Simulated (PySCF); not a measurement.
Species: C₂H₆Si₂.
SMILES: `[SiH3]C#C[SiH3]`

Method used: EOM-IP-CCSD/aug-cc-pVDZ in PySCF, restricted Hartree–Fock reference, frozen core, non-relativistic, gas phase, PBE0-D3(BJ)/def2-SVP geometry.

The vertical ionisation energies are 10.50 (×2), 12.74 (×2), 13.01, 13.05 (×2) eV (×n: degenerate).

**Question.** Which Hartree–Fock orbital leads each hole, and what is its Koopmans value −ε?

**Answer.** 
```csv
leading hole (HF orbital),Koopmans (eV),EOM-IP-CCSD (eV),change (eV),one-hole share
HOMO/HOMO-1,10.73,10.50,-0.23,0.95
HOMO-2/HOMO-3,13.45,12.74,-0.71,0.94
HOMO-6,14.56,13.01,-1.55,0.94
HOMO-4/HOMO-5,13.76,13.05,-0.71,0.94
```

**Question.** Does the order of the lines follow the orbital energies?

**Answer.** No: the HOMO-6 hole (13.01 eV) falls below the HOMO-4/HOMO-5 hole (13.05 eV). The corrections run from -1.55 to -0.23 eV, with a mean of -0.80 eV over the 4 lines; no line lies above its Koopmans value. Koopmans values leave out both the relaxation of the orbitals and the change in correlation energy.

**Question.** At what kinetic energies would He I light (21.22 eV) eject these electrons?

**Answer.** 10.72 eV (HOMO/HOMO-1), 8.48 eV (HOMO-2/HOMO-3), 8.21 eV (HOMO-6), 8.17 eV (HOMO-4/HOMO-5).

Lines less than 0.15 eV apart could change places at a higher level. One root was sought for each valence orbital with −ε under 21 eV, eight at most, so deeper holes and satellites are missing; no vibrational structure.

Run time: the PySCF run behind this (10 atoms in its input) took 2.7 min of wall time on one thread (processor not recorded).
